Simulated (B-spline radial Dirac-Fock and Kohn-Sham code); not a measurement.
**Atomic SCF run for Np**

ΔSCF core binding energies without Breit or QED terms, calculated with an atomic code on a B-spline grid. Keys: rel is the Hamiltonian (dirac, or spin-free x2c and nr, where L3 and M5 stand for the whole 2p and 3d shells), method is hf or an exchange,correlation pair (spin-unpolarised, also for the hole states), nuc the nuclear model, radius_factor scales its radius, rmax is the box in bohr, h the logarithmic mesh step, order the B-spline order, points the quadrature points per cell, c_factor scales the speed of light, and damp, ndamp, maxit and tol steer the iteration. The run stops when the commutator error falls below 10·tol·max(1, Z/10), or the numerical noise floor, and the energy has settled to about 1e-8 Ha; the virial ratio is −V/T.

Input (task.json):

```json
{"items": [{"Z": 93, "q": 0, "cfg": [[1, 0, 2], [2, 0, 2], [2, 1, 6], [3, 0, 2], [3, 1, 6], [3, 2, 10], [4, 0, 2], [4, 1, 6], [4, 2, 10], [4, 3, 14], [5, 0, 2], [5, 1, 6], [5, 2, 10], [5, 3, 4], [6, 0, 2], [6, 1, 6], [6, 2, 1], [7, 0, 2]], "A": 237, "rrms": 5.7436, "do": "settings", "holes": ["K", "L3", "M5"],
  "settings": [{"rel": "dirac", "method": "hf", "nuc": "fermi", "radius_factor": 1.0, "rmax": 80.0, "h": 0.3, "order": 8, "points": 10, "c_factor": 1.0, "maxit": 60, "damp": 0.5, "ndamp": 3, "tol": 1e-08}]}]}
```

Command: `python xray2_run.py task.json out`

Ground-state iterations:

```
iter   energy (Ha)        error
   1   -28838.03034413  3.83e+00
   2   -28843.62368501  3.64e-01
   3   -28846.44928548  1.12e-01
   4   -28846.75613560  4.43e-02
   5   -28846.80774963  1.55e-02
   6   -28846.81578925  5.84e-03
   7   -28846.81671468  2.26e-03
   8   -28846.81696722  1.17e-03
   9   -28846.81704747  2.79e-04
  10   -28846.81705036  4.32e-05
  11   -28846.81705050  4.83e-06
  12   -28846.81705051  7.33e-07
```

The ground state converged in 12 iterations, with total energy -28846.81705 Ha, virial ratio 1.81349 and highest orbital energy -4.98 eV. ΔSCF binding energies: K (1s) 119434.3 eV, L3 (2p3/2) 17675.7 eV, M5 (3d5/2) 3678.6 eV.
